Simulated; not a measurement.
Task: The mean radii <r> (bohr) of the occupied orbitals of an atom or ion are listed with their occupations. Method: scalar-relativistic Kohn-Sham, BLYP, spin-polarised, spherical densities, finite nucleus; Fermi nuclear charge, rms radius of each element as measured or else 0.836 A^(1/3) + 0.57 fm; computed with a radial shooting solver on a logarithmic mesh with Libxc functionals.

| orbital | occ. | <r> |
|---|---|---|
| 1s up | 1 | 0.01260 |
| 1s down | 1 | 0.01260 |
| 2s up | 1 | 0.05285 |
| 2s down | 1 | 0.05285 |
| 2p up | 3 | 0.04999 |
| 2p down | 3 | 0.04999 |
| 3s up | 1 | 0.1365 |
| 3s down | 1 | 0.1365 |
| 3p up | 3 | 0.1419 |
| 3p down | 3 | 0.1419 |
| 3d up | 5 | 0.1295 |
| 3d down | 5 | 0.1295 |
| 4s up | 1 | 0.2937 |
| 4s down | 1 | 0.2937 |
| 4p up | 3 | 0.3186 |
| 4p down | 3 | 0.3186 |
| 4d up | 5 | 0.3295 |
| 4d down | 5 | 0.3294 |
| 4f up | 7 | 0.3207 |
| 4f down | 7 | 0.3206 |
| 5s up | 1 | 0.5972 |
| 5s down | 1 | 0.5965 |
| 5p up | 3 | 0.6704 |
| 5p down | 3 | 0.6692 |
| 5d up | 5 | 0.7620 |
| 5d down | 5 | 0.7597 |
| 6s up | 1 | 1.178 |
| 5f up | 2 | 0.9388 |
| 6p up | 3 | 1.346 |
| 6p down | 2 | 1.353 |

Name the element and its charge. Open shells, if any, are filled with parallel spins first.

Result: Z = 97, berkelium, charge +11: Bk11+ in [Xe] 4f14 5d10 5f2 6s1 6p5. The 1s radius gives Z: for a bare nucleus <r> = (2 gamma + 1)/(2Z) with gamma = sqrt(1 - (Z/c)^2), 0.01244 bohr for Z = 97, and screening makes it slightly larger (0.01260 here). The occupations add up to 86, and the charge is Z minus that.

The calculation behind this took 0.34 s on one thread (processor not recorded).
